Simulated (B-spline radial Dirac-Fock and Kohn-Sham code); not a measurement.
**Np: non-radiative channels of the 4p3/2 vacancy**

System: neutral neptunium in the configuration 1s2 2s2 2p6 3s2 3p6 3d10 4s2 4p6 4d10 4f14 5s2 5p6 5d10 5f4 6s2 6p6 6d1 7s2.

The computed values come from a B-spline atomic structure program: a relativistic independent-particle model: LDA orbitals of the hole state, radiative multipoles to third order, Auger rates from the Coulomb interaction with a continuum orbital, Dirac-Fock energies. Kinetic energies are configuration averages from the vacuum level; the two-hole energies are estimated from single-hole states.

```tsv
transition	kinetic energy (eV)	width (meV)	share (%)
N3-N5O2	14.56	1270	12.7
N3-N4O3	29.52	511	5.1
N3-N5O3	74.82	1390	13.9
N3-N4O5	144.1	279	2.8
N3-N5O4	180.0	1210	12.2
N3-N5O5	189.5	1460	14.6
N3-N5P1	247.2	225	2.3
N3-N7O1	316.0	208	2.1
N3-N6O3	434.0	521	5.2
N3-N7O3	445.6	634	6.3
```

Coster-Kronig rates are the weakest part of this model and often come out 1.5 to 2.5 times too large. The listed channels hold 77 % of the non-radiative rate. Summed by principal shells, of 9.99 eV in all: NNO 83.5 %, NNP 9.8 %, NOO 4.6 %, NOP 0.8 %, NNN 0.8 %, NNQ 0.4 %.
